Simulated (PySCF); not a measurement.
Some computed properties have been withheld. Give your best values.

NiCpCl(PH3), C5H8ClNiP (singlet state).
Cartesian coordinates in Å at the PBE0-D3(BJ)/def2-SVP level; atoms count from 1:
```xyz
16
C5H8ClNiP angstrom
Ni     0.2894   -0.0325   -0.4724
C     -0.7549   -0.3446    1.2708
C     -0.3418    1.0430    1.2664
C      1.0512    1.0611    1.2006
C      1.5075   -0.3116    1.1857
C      0.3987   -1.1707    1.3429
H     -1.7888   -0.6884    1.3125
H     -1.0088    1.9036    1.2598
H      1.6901    1.9375    1.1078
H      2.5477   -0.6186    1.0845
H      0.4197   -2.2576    1.3844
Cl     1.7768   -0.0131   -2.0514
P     -1.1402   -0.1166   -2.0530
H     -1.1050    0.9456   -2.9885
H     -2.5481   -0.1625   -1.8366
H     -1.0278   -1.2085   -2.9471
```

```csv
property,level,value
point group,PBE0-D3(BJ)/def2-SVP,C1
"rotational constants A, B, C",PBE0-D3(BJ)/def2-SVP,"1.876, 1.163, 0.869 GHz"
dipole moment,CAM-B3LYP/def2-SVPD,?
HOMO energy,CAM-B3LYP/def2-SVPD,?
LUMO energy,CAM-B3LYP/def2-SVPD,?
lowest singlet excitation,TDDFT CAM-B3LYP/def2-SVPD,"1.22 eV (1012 nm, f = 0.000)"
strongest line among the 15 lowest singlet transitions,TDDFT CAM-B3LYP/def2-SVPD,?
lowest triplet excitation (Tamm–Dancoff),TDA CAM-B3LYP/def2-SVPD,?
static isotropic polarisability,CAM-B3LYP/def2-SVPD,?
electronic spatial extent ⟨r²⟩ about the centre of nuclear charge,CAM-B3LYP/def2-SVPD,1411 bohr²
13C chemical shifts (computed TMS as zero) by class,GIAO B3LYP/pcSseg-1 (pcSseg-2 on Ni),96.5 (C2/C3/C4/C5/C6) ppm
1H chemical shifts (computed TMS as zero) by class,GIAO B3LYP/pcSseg-1 (pcSseg-2 on Ni),"4.76 (H7/H8/H9/H10/H11), 4.24 (H14/H15/H16) ppm"
```

Electronic properties: PySCF, gas phase, density fitting. NMR classes are plain means over equivalent atoms (diastereotopic ones count apart unless rotation or inversion swaps them), as if these changed places fast; in this geometry the members of some classes differ.

(1) Give the static isotropic polarisability.

(2) The HOMO energy?

(3) The strongest line among the 15 lowest singlet transitions?

(4) What is the lowest triplet excitation (Tamm–Dancoff)?

(5) Give the LUMO energy.

(6) What is the dipole moment?

Answers

(1) 120.1 au.

(2) -7.15 eV.

(3) S10 at 5.35 eV (232 nm, f = 0.317).

(4) 0.46 eV.

(5) -1.06 eV.

(6) 4.55 D.

The vertical singlet–triplet gap S1 − T1 is 0.76 eV (TDDFT singlet less Tamm–Dancoff triplet; S1: HOMO→LUMO, weight 0.85; T1: HOMO→LUMO, weight 0.78). The largest Löwdin shares of the HOMO are 0.34 on Ni1, 0.14 on Cl12, 0.14 on C6 and 0.11 on C4. 3 of the 15 computed singlets lie in the visible range (750 to 380 nm, 1.65 to 3.26 eV), with an oscillator strength of 0.005 in sum.

For the NMR shielding job (B3LYP/pcSseg-1 (pcSseg-2 on Ni)), on Intel Xeon at 2.50 GHz, one thread, shared host, this took 4.3 min wall and 1.4 GiB of memory at its peak.
